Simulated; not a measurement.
Results of a calculation; reference values are marked as such.
Tl2+, 79 electrons, occupied as [Kr] 4d10 4f14 5s2 5p5 5d10 6s2 (not the ground configuration). Level of theory: scalar-relativistic Kohn-Sham, AM05, spin-polarised, spherical densities, point nucleus; open shells are filled with parallel spins first (spin-orbit coupling, left out, can overturn this in heavy ions) (a radial shooting solver on a logarithmic mesh with Libxc functionals).

Local quantities along the radius. ELF = 1/(1 + alpha^2) is the electron localisation function; alpha = (tau - tau_W)/tau_unif compares the Pauli kinetic energy density with that of the uniform gas (summed over spins). tau is taken from the large components.

| r (bohr) | ELF | alpha |
|---|---|---|
| 0.0009701 | 1.000 | 0.02220 |
| 0.001304 | 0.999 | 0.02434 |
| 0.001754 | 0.999 | 0.02767 |
| 0.002358 | 0.999 | 0.03294 |
| 0.00317 | 0.998 | 0.04161 |
| 0.004262 | 0.997 | 0.05665 |
| 0.00573 | 0.993 | 0.08484 |
| 0.007703 | 0.980 | 0.1428 |
| 0.01036 | 0.930 | 0.2743 |
| 0.01392 | 0.747 | 0.5825 |
| 0.01872 | 0.433 | 1.144 |
| 0.02517 | 0.340 | 1.393 |
| 0.03384 | 0.541 | 0.9206 |
| 0.0455 | 0.733 | 0.6035 |
| 0.06117 | 0.656 | 0.7245 |
| 0.08224 | 0.373 | 1.296 |
| 0.1106 | 0.477 | 1.046 |
| 0.1487 | 0.712 | 0.6358 |
| 0.1999 | 0.484 | 1.033 |
| 0.2687 | 0.329 | 1.428 |
| 0.3642 | 0.693 | 0.6658 |
| 0.4896 | 0.617 | 0.7885 |
| 0.6583 | 0.317 | 1.469 |
| 0.8851 | 0.524 | 0.9532 |
| 1.19 | 0.607 | 0.8044 |
| 1.6 | 0.455 | 1.095 |
| 2.151 | 0.374 | 1.293 |
| 2.892 | 0.333 | 1.414 |
| 3.888 | 0.200 | 2.002 |
| 5.227 | 0.044 | 4.688 |
| 7.028 | 0.002 | 22.65 |

On this mesh the ELF has minima near r = 0.025, 0.096, 0.23, 0.66 bohr, which separate the shells, and maxima near 0.045 (0.73), 0.15 (0.71), 0.42 (0.71), 1.0 (0.62).

The run behind this needed 0.35 s (wall time) on one thread of AMD EPYC 7R43. The host was shared with other jobs, which can slow a run.
